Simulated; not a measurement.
Reaction (ligand exchange at the Al–C bond): `C=[CH][Al]([F])[F]` + `N=C=O` → `O=C=[N][Al]([F])[F]` + `C=C`

Computed with an electronic-structure code on PBE0-D4/def2-TZVP structures; ΔE is electronic, products minus reactants. CCSD(T)/CBS adds triple-zeta CCSD(T) − MP2 to the extrapolated MP2 energy (def2 sets, frozen cores). This one scheme is used for every species. Functionals use def2-TZVPP. One conformer a species, not always the lowest.

`C=[CH][Al]([F])[F]`:

```xyz
8

C     1.231   -0.480    0.461
C     0.228   -0.505   -0.419
Al   -1.260    0.689   -0.233
F    -2.522    0.706   -1.282
F    -1.300    1.750    1.021
H     1.243    0.206    1.304
H     2.090   -1.144    0.383
H     0.290   -1.222   -1.236
```

`N=C=O`:

```xyz
4

N    -0.019    0.137   -0.753
C    -0.233    0.035    0.432
O    -0.562   -0.001    1.544
H     0.814   -0.171   -1.223
```

`O=C=[N][Al]([F])[F]`:

```xyz
6

O     0.278   -2.447    1.551
C     0.171   -1.470    0.932
N     0.062   -0.464    0.294
Al   -0.114    0.997   -0.632
F     0.851    1.286   -1.914
F    -1.248    2.099   -0.231
```

`C=C`:

Cartesian coordinates in Å:
```
C -0.605 -0.012 0.267
C 0.605 0.012 -0.267
H -0.987 0.820 0.850
H -1.266 -0.863 0.144
H 0.986 -0.820 -0.850
H 1.266 0.863 -0.144
```

```tsv
level	ΔE (kJ/mol)
r2SCANh-D4	-122.5
PBE	-108.0
```

Question: What does CCSD(T)/CBS give? (Best estimate.)

Answer: Computed: -123.0 kJ/mol. The listed levels differ from it by 0.5, 15.0 kJ/mol.

Largest T1 diagnostic among the species: 0.018.

From BLYP to BHLYP (50 % exact exchange), in def2-TZVPP and without D4, ΔE moves by −16.0 kJ/mol. Leaving LDA and LC-ωPBE aside and taking each functional with its dispersion term where it has one, the values, not all of them listed here, spread over 23.5 kJ/mol, from BHLYP-D4 to PBE-D4. At CCSD(T), def2-SVP lies −7.0 kJ/mol from the extrapolated value and def2-TZVPP −0.8 kJ/mol.

CCSD(T)/CBS has its own doubt, a few kJ/mol and more with outer-core shells, so smaller differences from it don't rank the levels.

Wall times of runs on species here (4 to 8 atoms): PBE-D4/def2-TZVPP single point (4 runs), 0.65 to 2.8 s each; CCSD(T)/def2-SVP single point (4 runs), 0.35 to 5.5 s each; r2SCANh-D4/def2-TZVPP single point (4 runs), 0.96 to 5.5 s each; PBE0-D4/def2-TZVP vibrational analysis (4 runs), 12 s to 2.5 min each. They ran on 2 threads of AMD EPYC 7R13 (where recorded). Some hosts were shared, and the program was a development build.
